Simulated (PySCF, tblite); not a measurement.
Isomers of C7H9NOSi, one GFN2-xTB conformer each. Single-point energies are computed at PBE0/pcSseg-1 (PySCF, gas phase, no added dispersion term), electronic only.

Question: Rank them by PBE0/pcSseg-1 energy, lowest first (kcal/mol).
A. `[CH:1]#[C:2][CH2:3][Si@@H:4]1[CH2:5][C@@H:6]([C:7]#[N:8])[CH2:9][O:10]1` with C2–C3–Si4–C5 42°, C3–Si4–C5–C6 -138°, Si4–C5–C6–C7 -84°, C5–C6–C9–O10 -34°, C6–C9–O10–Si4 16°
B. `[CH3:1]/[C:2]([CH:3]=[O:4])=[CH:5]/[CH:6]=[CH:7]\[SiH2:8][C:9]#[N:10]` with C1–C2–C3–O4 1°, C2–C5–C6–C7 179°, C6–C7–Si8–C9 -45°
C. `[N:1]#[C:2]/[CH:3]=[CH:4]\[C:5]1=[CH:6][CH2:7][SiH2:8][CH2:9][O:10]1` with C3–C4–C5–C6 176°, C5–C6–C7–Si8 -15°, C6–C7–Si8–C9 36°, C7–Si8–C9–O10 -53°, Si8–C9–O10–C5 49°
D. `[N:1]#[C:2]/[CH:3]=[CH:4]/[C:5]1=[CH:6][CH2:7][SiH2:8][CH2:9][O:10]1` with C3–C4–C5–C6 180°, C5–C6–C7–Si8 -15°, C6–C7–Si8–C9 37°, C7–Si8–C9–O10 -54°, Si8–C9–O10–C5 48°
E. `[CH:1]#[C:2][C@@H:3]1[SiH2:4][CH2:5][CH2:6][O:7][C@H:8]1[C:9]#[N:10]` with C2–C3–Si4–C5 -79°, C3–Si4–C5–C6 -44°, Si4–C5–C6–O7 58°, C5–C6–O7–C8 -71°
F. `[N:1]#[C:2][C@@H:3]([SiH3:4])[CH2:5][c:6]1[cH:7][cH:8][cH:9][o:10]1` with C2–C3–C5–C6 -178°, C3–C5–C6–C7 120°
G. `[CH2:1]=[CH:2][Si@H:3]1[CH:4]=[CH:5][C:6]([NH:7][CH:8]=[O:9])=[CH:10]1` with C1–C2–Si3–C4 121°, C5–C6–N7–C8 -3°, C6–N7–C8–O9 0°

Answer: G (0.0), F (3.0), A (5.7), B (10.7), D (13.0), C (15.6), E (40.5).

As drawn, the lowest has a C=O bond, an N–H bond and a C(=O)–N unit, which the highest lacks; the highest has a C≡N group and a C≡C bond, which the lowest lacks. Neighbours under 2.5 kcal/mol apart (C/C(C=O)=C/C=C\[SiH2]C#N and N#C/C=C/C1=CC[SiH2]CO1) can change places with a better method, another conformer or zero-point energy. N#C/C=C/C1=CC[SiH2]CO1 and N#C/C=C\C1=CC[SiH2]CO1 are stereoisomers, 2.6 kcal/mol apart in the conformers taken. GFN2-xTB itself gives, in the same order: 34.8, 0.0, 14.0, 50.2, 28.1, 29.1, 46.6. GFN2-xTB puts N#C[C@@H]([SiH3])Cc1ccco1 lowest instead; measured from each level's own lowest isomer, the values differ by up to 39.5 kcal/mol (C/C(C=O)=C/C=C\[SiH2]C#N: 50.2 against 10.7).

Q: Which frontier levels, dipoles and rotational constants go with these structures?

A: 
```
                      SMILES  HOMO (eV, PBE0/pcSseg-1)  LUMO (eV)  dipole (D)       A, B, C (MHz)
     C=C[Si@H]1C=CC(NC=O)=C1                     -6.40      -1.58        3.34  3721, 529.7, 493.8
   N#C[C@@H]([SiH3])Cc1ccco1                     -6.88      -0.23        4.50  2468, 663.5, 602.7
 C#CC[Si@@H]1C[C@@H](C#N)CO1                     -7.70       0.33        3.65  2601, 701.6, 670.5
    C/C(C=O)=C/C=C\[SiH2]C#N                     -7.51      -2.71        4.47  2063, 537.0, 448.7
      N#C/C=C/C1=CC[SiH2]CO1                     -6.72      -1.82        6.65  3707, 499.9, 452.0
      N#C/C=C\C1=CC[SiH2]CO1                     -6.58      -1.74        5.05  2372, 763.6, 595.7
C#C[C@@H]1[SiH2]CCO[C@H]1C#N                     -7.74      -0.04        2.93   1474, 1046, 912.8
```

Q: What happens when harmonic zero-point energies from GFN2-xTB frequencies are added?

A: 
```json
{"SMILES": "C=C[Si@H]1C=CC(NC=O)=C1", "ZPE (kcal/mol)": "87.3", "electronic (kcal/mol)": "0.0", "with ZPE (kcal/mol)": "0.0"}
{"SMILES": "N#C[C@@H]([SiH3])Cc1ccco1", "ZPE (kcal/mol)": "85.7", "electronic (kcal/mol)": "3.0", "with ZPE (kcal/mol)": "1.4"}
{"SMILES": "C#CC[Si@@H]1C[C@@H](C#N)CO1", "ZPE (kcal/mol)": "87.8", "electronic (kcal/mol)": "5.7", "with ZPE (kcal/mol)": "6.3"}
{"SMILES": "C/C(C=O)=C/C=C\\[SiH2]C#N", "ZPE (kcal/mol)": "84.4", "electronic (kcal/mol)": "10.7", "with ZPE (kcal/mol)": "7.8"}
{"SMILES": "N#C/C=C/C1=CC[SiH2]CO1", "ZPE (kcal/mol)": "86.1", "electronic (kcal/mol)": "13.0", "with ZPE (kcal/mol)": "11.8"}
{"SMILES": "N#C/C=C\\C1=CC[SiH2]CO1", "ZPE (kcal/mol)": "86.2", "electronic (kcal/mol)": "15.6", "with ZPE (kcal/mol)": "14.5"}
{"SMILES": "C#C[C@@H]1[SiH2]CCO[C@H]1C#N", "ZPE (kcal/mol)": "86.2", "electronic (kcal/mol)": "40.5", "with ZPE (kcal/mol)": "39.4"}
```

The zero-point energies span 3.4 kcal/mol. The order is unchanged.

Q: As an exercise, what shares would exp(−E/RT) give at 1000 K from these electronic energies alone (no entropy, no degeneracies)?

A: RT = 1.987 kcal/mol: C=C[Si@H]1C=CC(NC=O)=C1 78.1 %, N#C[C@@H]([SiH3])Cc1ccco1 16.9 %, C#CC[Si@@H]1C[C@@H](C#N)CO1 4.4 %, C/C(C=O)=C/C=C\[SiH2]C#N 0.4 %, N#C/C=C/C1=CC[SiH2]CO1 0.1 %, N#C/C=C\C1=CC[SiH2]CO1 under 0.1 %, C#C[C@@H]1[SiH2]CCO[C@H]1C#N under 0.1 %.

Wall time of the runs with 19 atoms in the input: PBE0/pcSseg-1 NMR shielding in PySCF (7 runs), 54 s to 2 min each. They ran on one thread of various Arm Neoverse and Intel Xeon processors. The hosts were shared with other jobs.
